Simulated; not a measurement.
All-electron atom: the rutherfordium ion Rf3+ in [Rn] 5f14 7s1. All-electron calculation, scalar-relativistic Kohn-Sham, LDA (Slater exchange, Perdew-Wang correlation), spin-polarised, spherical densities, point nucleus; open shells are filled with parallel spins first (spin-orbit coupling, left out, can overturn this in heavy ions). Program: a radial shooting solver on a logarithmic mesh with Libxc functionals.

Radial electron density D(r) = 4 pi r^2 rho(r):

```
   r/bohr * D(r) (the largest magnitude, 210, reaches the edge; | marks zero)
 0.002655 |                            *
 0.003628 |                                  *
 0.004916 |                                       *
 0.006716 |                                        *
 0.009176 |                                      *
  0.01254 |                                   *
  0.01699 |                                    *
  0.02321 |                                             *
  0.03171 |                                                      *
  0.04332 |                                                    *
  0.05871 |                                           *
   0.0802 |                                                 *
   0.1096 |                                                     *
   0.1497 |                                      *
   0.2029 |                                      *
   0.2771 |                                     *
   0.3786 |                   *
   0.5131 |               *
    0.701 |            *
   0.9577 |       *
    1.308 |   *
    1.773 |*
    2.422 *
    3.309 *
    4.521 *
    6.128 *
```

D(r) has 5 maxima, at r = 0.00645, 0.0352, 0.100, 0.240, 0.547 bohr, and minima at 0.0140, 0.0621, 0.173, 0.477 bohr, inside which lie 1.80, 10.63, 30.22, 63.24 electrons.

Cost: the calculation behind this took 0.33 s on one thread (processor not recorded).
